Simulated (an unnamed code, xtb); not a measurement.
GFN2-xTB against PBE0-D3(BJ) for [C2H8N]+ (SMILES CC[NH3+]), multiplicity 1. Each level is taken at its own relaxed geometries (xtb for GFN2-xTB; the unnamed code for the rest; where no basis is named, def2-TZVP; correlated levels with the program's default frozen cores; DFT functionals carry a dispersion term only where D3 is named).

The structure compared is the lowest at PBE0-D3(BJ) among those that both levels reach and that pass the checks made (modes over 15 cm⁻¹, clear bonding, no singlet with degenerate open orbitals and, where defined, T1 under 0.022 for singlets or 0.03 for open shells and <S²> within 0.1 of the pure value). Its geometry at GFN2-xTB:

```xyz
11

C     -0.5429     0.7500    -0.8433
C      0.5958    -0.0190    -0.2069
N      0.1011    -0.7447     1.0089
H     -0.1785     1.2729    -1.7225
H     -1.3414     0.0852    -1.1632
H     -0.9489     1.4941    -0.1626
H      1.3957     0.6560     0.0995
H      1.0030    -0.7544    -0.9018
H      0.8531    -1.2763     1.4651
H     -0.2852    -0.0695     1.6828
H     -0.6516    -1.3944     0.7433
```
Charge +1, spin multiplicity 1.

| quantity | GFN2-xTB | PBE0-D3(BJ) | MP2 |
|---|---|---|---|
| C[NH2+]C (C2v) above CC[NH3+] (Cs) (kcal/mol) | -1.9 | [?] | 3.8 |
| mean C–C bond (Å) | 1.514 | [?] | 1.510 |
| mean C–H bond (Å) | 1.088 | [?] | 1.090 |
| mean N–C bond (Å) | 1.500 | [?] | 1.513 |
| mean N–H bond (Å) | 1.029 | [?] | 1.024 |
| highest mode (cm⁻¹) | 3253 | [?] | 3494 |
| harmonic zero-point energy (kcal/mol) | 64.73 | [?] | 68.19 |

Estimate the withheld PBE0-D3(BJ) values from the levels shown.


- C[NH2+]C (C2v) above CC[NH3+] (Cs) (kcal/mol), PBE0-D3(BJ): 4.4
- mean C–C bond (Å), PBE0-D3(BJ): 1.506
- mean C–H bond (Å), PBE0-D3(BJ): 1.091
- mean N–C bond (Å), PBE0-D3(BJ): 1.510
- mean N–H bond (Å), PBE0-D3(BJ): 1.022
- highest mode (cm⁻¹), PBE0-D3(BJ): 3508
- harmonic zero-point energy (kcal/mol), PBE0-D3(BJ): 67.78

GFN2-xTB − PBE0-D3(BJ): C[NH2+]C (C2v) above CC[NH3+] (Cs) (kcal/mol) -6.3; mean C–C bond (Å) +0.008; mean C–H bond (Å) -0.003; mean N–C bond (Å) -0.010; mean N–H bond (Å) +0.006; highest mode (cm⁻¹) -255; harmonic zero-point energy (kcal/mol) -3.05.

Rows whose sign GFN2-xTB reverses: C[NH2+]C (C2v) above CC[NH3+] (Cs).

Energy differences are electronic, without zero-point terms. The ab initio and DFT runs are restricted. MP2 started from a stationary point reached with PBE0-D3(BJ)/def2-TZVP. Only some starts were tried; other isomers or loose complexes may lie lower. Modes are matched by rank, not by symmetry. 

PBE0-D3(BJ) is itself an approximate functional, so these are differences between two approximations. Differences are taken before rounding.
Bonds are judged by distance (1.2 times the sum of covalent radii, 1.32 for bridging hydrogen, 1.5 where pieces are held stiffly; atoms across a flat four-ring of two O, N, S or halogen bridges, and doubly bridged s-block atoms, are not joined).
